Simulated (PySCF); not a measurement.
Structure problem from calculated spectra and properties.

Formula: C8H19P.

- Rotational structure: rotational constants A, B, C: 1.803, 0.610, 0.503 GHz [PBE0-D3(BJ)/def2-SVP]
- 1H NMR: chemical shifts (computed TMS as zero) by class: 1.40 (2 H), 1.27 (2 H), 1.23 (2 H), 1.20 (2 H), 1.05 (3 H), 0.98 (2 H), 0.93 (3 H), 0.86 (3 H) ppm [GIAO PBE0/pcSseg-1]
- XPS: P2p3/2 135.5, C1s 290.0, C1s 290.0, C1s 290.2, C1s 290.2, C1s 290.3, C1s 290.4, C1s 290.4, C1s 290.5, P1s 2149.1 eV [ΔSCF SCAN, pcX-2 on the ionised atom, pcseg-1 elsewhere, spin-free X2C, 2p3/2 from a spin–orbit splitting computed afterwards within the 2p shell]
- Dipole: 1.14 D [PBE0/pcSseg-1]
- 13C NMR: chemical shifts (computed TMS as zero) by class: 36.9 (1 C), 36.1 (1 C), 29.9 (1 C), 25.9 (1 C), 22.4 (1 C), 18.6 (1 C), 16.5 (1 C), 15.2 (1 C) ppm [GIAO PBE0/pcSseg-1]
- NMR, other nuclei: isotropic shieldings of nuclei other than C and H, by class: 381 (1 P) ppm [GIAO PBE0/pcSseg-1]

The electronic properties come from PySCF, for the isolated species, density fitting. Levels stand in brackets. Geometry: PBE0-D3(BJ)/def2-SVP, one conformer, isolated molecule. NMR classes are plain means over equivalent atoms (diastereotopic ones count apart unless rotation or inversion swaps them), as if these changed places fast.

Question: Propose a structure and show how it fits.

Answer: Numbering: `[CH3:1][CH2:2][CH2:3][CH2:4][P:5]([CH3:6])[CH2:7][CH2:8][CH3:9]`. 8 carbons fall into 8 classes; from least to most shielded: sp3 carbon bound to phosphorus [C7] (36.9 ppm), sp3 carbon bound to phosphorus [C4] (36.1 ppm), chain CH2 carbon [C3] (29.9 ppm), chain CH2 carbon [C2] (25.9 ppm), chain CH2 carbon [C8] (22.4 ppm), methyl carbon [C9] (18.6 ppm), methyl carbon [C1] (16.5 ppm), sp3 carbon bound to phosphorus [C6] (15.2 ppm). Hydrogen classes from least to most shielded: 2 H on a chain CH2 carbon, C2 (1.40 ppm, a mean of values up to 1.0 ppm apart in this geometry), 2 H on a chain CH2 carbon, C3 (1.27 ppm), 2 H on an sp3 carbon bound to phosphorus, C4 (1.23 ppm), 2 H on a chain CH2 carbon, C8 (1.20 ppm), 3 H on a methyl carbon, C9 (1.05 ppm), 2 H on an sp3 carbon bound to phosphorus, C7 (0.98 ppm, a mean of values up to 0.8 ppm apart in this geometry), 3 H on a methyl carbon, C1 (0.93 ppm), 3 H on an sp3 carbon bound to phosphorus, C6 (0.86 ppm, a mean of values up to 0.6 ppm apart in this geometry). The other shieldings belong to: 381 ppm, phosphine phosphorus [P5]. The core levels belong to: P2p3/2 135.5 eV, phosphine phosphorus [P5]; C1s 290.0 eV, sp3 carbon bound to phosphorus [C7]; C1s 290.0 eV, sp3 carbon bound to phosphorus [C4]; C1s 290.2 eV, sp3 carbon bound to phosphorus [C6]; C1s 290.2 eV, chain CH2 carbon [C2]; C1s 290.3 eV, chain CH2 carbon [C3]; C1s 290.4 eV, methyl carbon [C1]; C1s 290.4 eV, chain CH2 carbon [C8]; C1s 290.5 eV, methyl carbon [C9]; P1s 2149.1 eV, phosphine phosphorus [P5]. The optimised geometry has point group C1 and is an asymmetric top. Structure: `CCCCP(C)CCC`. The assignments are read from this structure; whether some other isomer fits the data as well wasn't checked.

Cost: 3 timed runs behind this (inputs of 28 atoms) needed 58 s to 3.4 min of wall time each, on one thread of Intel Xeon 6975P-C. Of these: PBE0/pcSseg-1 NMR shielding, 58 s; PBE0-D3(BJ)/def2-SVP geometry optimisation, 81 s. The times give a sense of scale, and aren't a controlled comparison. The hosts were shared with other jobs.
